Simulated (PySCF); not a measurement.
Q: What does the PBE0-D3(BJ)/def2-SVP structure of Mo(PH3)(CO)5 (`[O+]#[C-]->[Mo](<-[PH3])(<-[C-]#[O+])(<-[C-]#[O+])(<-[C-]#[O+])<-[C-]#[O+]`) look like in three dimensions? (Singlet state.)

A: 
```
atom  x, y, z in Å
Mo1    0.003   -0.001   -0.460
P2    -0.011   -0.003    2.034
H3     1.147   -0.409    2.752
H4    -0.946   -0.816    2.730
H5    -0.253    1.201    2.749
C6     0.010   -0.009   -2.464
O7     0.013   -0.015   -3.610
C8     2.047   -0.008   -0.454
O9     3.191   -0.013   -0.455
C10   -2.040    0.001   -0.463
O11   -3.184    0.001   -0.471
C12    0.007    2.042   -0.466
O13    0.009    3.186   -0.470
C14   -0.008   -2.045   -0.451
O15   -0.019   -3.189   -0.457
```

Orientation and origin are arbitrary. Atoms count from 1 in this order. Mo1 (molybdenum bonded to 5 C and P) is octahedral (the three widest angles are 179.9°, 179.8° and 179.7°, the others run from 89.7° to 90.2°). The 5 C–Mo bonds span 2.004 Å (Mo1–C6) to 2.044 Å (Mo1–C14), a spread of 0.040 Å. All 5 C–O bonds measure 1.144 to 1.147 Å. P2 (phosphorus bonded to Mo and 3 H) is distorted tetrahedral (angles from 97.2° to 120.2°).

Bonds between heavy atoms (Å): Mo1–P2 2.495, Mo1–C6 2.004, Mo1–C8 2.043, Mo1–C10 2.043, Mo1–C12 2.043, Mo1–C14 2.044, C6–O7 1.147, C8–O9 1.144, C10–O11 1.144, C12–O13 1.144, C14–O15 1.144.

Method used: PBE0-D3(BJ)/def2-SVP geometry optimisation, gas phase, def2 core potentials past Kr in PySCF.

Point group: near Cs, missed by 0.15 Å at most; the miss may be what the optimiser left on a soft mode. No PBE0-D3(BJ)/def2-SVP frequencies stand behind this structure, so it isn't proved a minimum.

Run time: the PBE0-D3(BJ)/def2-SVP geometry optimisation behind this (15 atoms in its input) took 4.5 min of wall time on one thread of Arm Neoverse V1, with a peak memory of 1 GiB. The host was shared with other jobs, which can slow a run.
